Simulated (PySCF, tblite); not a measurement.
Isomers of C7H14N2, one GFN2-xTB conformer each. Single-point energies are computed at PBE0/pcSseg-1 (PySCF, gas phase, no added dispersion term), electronic only.

Problem. Rank them by PBE0/pcSseg-1 energy, lowest first (kcal/mol).
A. `[CH2:1]=[CH:2][C@@H:3]1[CH2:4][CH2:5][N:6]([CH2:7][CH3:8])[NH:9]1` with C1–C2–C3–C4 -120°, C5–N6–C7–C8 -178°, C2–C3–C4–C5 -121°, C3–C4–C5–N6 -21°, C4–C5–N6–C7 -87°, C5–N6–N9–C3 -34°
B. `[CH2:1]=[CH:2]/[C:3]([CH2:4][CH:5]([CH3:6])[CH3:7])=[N:8]/[NH2:9]` with C1–C2–C3–C4 1°, C2–C3–C4–C5 -104°, C3–C4–C5–C6 69°, C3–N8–N9–H 160° and 22°
C. `[CH2:1]=[CH:2][CH2:3][N:4]1[CH2:5][CH2:6][CH2:7][N:8]1[CH3:9]` with C1–C2–C3–N4 -136°, C2–C3–N4–C5 75°, C3–N4–C5–C6 93°, N4–C5–C6–C7 12°, C5–C6–C7–N8 8°, C6–C7–N8–C9 96°
D. `[CH3:1][C@H:2]1[CH2:3][CH2:4][NH:5][N:6]1[CH:7]1[CH2:8][CH2:9]1` with N5–N6–C7–C8 69°, C1–C2–C3–C4 128°, C2–C3–C4–N5 18°, C3–C4–N5–N6 -38°, C4–N5–N6–C7 172°
E. `[CH2:1]=[CH:2][N:3]([CH2:4][CH2:5][CH3:6])/[N:7]=[CH:8]\[CH3:9]` with C1–C2–N3–C4 14°, C2–N3–C4–C5 152°, N3–C4–C5–C6 -64°, C2–N3–N7–C8 10°
F. `[CH3:1][N:2]1[CH2:3][CH2:4][CH2:5][N:6]1[CH:7]1[CH2:8][CH2:9]1` with C5–N6–C7–C8 93°, C1–N2–C3–C4 91°, N2–C3–C4–C5 15°, C3–C4–C5–N6 5°, C4–C5–N6–C7 99°
G. `[CH2:1]=[CH:2][CH2:3][NH:4][N:5]([CH3:6])[CH2:7][CH:8]=[CH2:9]` with C1–C2–C3–N4 129°, C2–C3–N4–N5 168°, C3–N4–N5–C6 -144°, N4–N5–C7–C8 -70°, N5–C7–C8–C9 128°

Solution. B (0.0), A (7.6), D (8.6), C (13.8), E (14.1), F (14.5), G (31.4).

As drawn, the lowest has a C=N bond, which the highest lacks. Neighbours under 2.5 kcal/mol apart (C=C[C@@H]1CCN(CC)N1 and C[C@H]1CCNN1C1CC1; C=CCN1CCCN1C and C=CN(CCC)/N=C\C; C=CN(CCC)/N=C\C and CN1CCCN1C1CC1) can change places with a better method, another conformer or zero-point energy. GFN2-xTB itself gives, in the same order: 16.3, 8.5, 2.5, 6.5, 12.7, 0.0, 40.4. GFN2-xTB puts CN1CCCN1C1CC1 lowest instead; measured from each level's own lowest isomer, the values differ by up to 16.3 kcal/mol (C=C/C(CC(C)C)=N/N: 16.3 against 0.0).

Problem. Which frontier levels, dipoles and rotational constants go with these structures?

Solution. 
```csv
SMILES,"HOMO (eV, PBE0/pcSseg-1)",LUMO (eV),dipole (D),"A, B, C (MHz)"
C=C/C(CC(C)C)=N/N,-6.04,-0.50,2.18,"1785, 1327, 877.0"
C=C[C@@H]1CCN(CC)N1,-6.36,0.19,1.68,"3004, 1035, 864.9"
C[C@H]1CCNN1C1CC1,-5.90,1.33,1.68,"2713, 1349, 983.5"
C=CCN1CCCN1C,-6.22,0.40,1.39,"3120, 1052, 929.0"
C=CN(CCC)/N=C\C,-5.69,-0.02,0.83,"1970, 1230, 848.5"
CN1CCCN1C1CC1,-6.17,1.25,1.42,"2804, 1291, 1091"
C=CCNN(C)CC=C,-6.47,0.20,1.12,"1919, 1073, 731.7"
```

Problem. What happens when harmonic zero-point energies from GFN2-xTB frequencies are added?

Solution. 
```csv
SMILES,ZPE (kcal/mol),electronic (kcal/mol),with ZPE (kcal/mol)
C=C/C(CC(C)C)=N/N,125.5,0.0,0.0
C=C[C@@H]1CCN(CC)N1,126.9,7.6,9.1
C[C@H]1CCNN1C1CC1,127.7,8.6,10.8
C=CCN1CCCN1C,126.4,13.8,14.7
C=CN(CCC)/N=C\C,125.2,14.1,13.8
CN1CCCN1C1CC1,127.4,14.5,16.4
C=CCNN(C)CC=C,124.0,31.4,30.0
```

The zero-point energies span 3.7 kcal/mol. The lowest isomer stays, but the order above it changes.

Problem. As an exercise, what shares would exp(−E/RT) give at 1000 K from these electronic energies alone (no entropy, no degeneracies)?

Solution. RT = 1.987 kcal/mol: C=C/C(CC(C)C)=N/N 96.4 %, C=C[C@@H]1CCN(CC)N1 2.1 %, C[C@H]1CCNN1C1CC1 1.3 %, C=CCN1CCCN1C 0.1 %, C=CN(CCC)/N=C\C 0.1 %, CN1CCCN1C1CC1 0.1 %, C=CCNN(C)CC=C under 0.1 %.

Wall-clock times with 23 atoms in the input, where recorded: PBE0/pcSseg-1 NMR shielding in PySCF (7 runs), 43 s to 3.1 min each. They ran on one thread of AMD EPYC 7B13 or Arm Neoverse V1 (where recorded). Some hosts were shared with other jobs, which can slow a run.
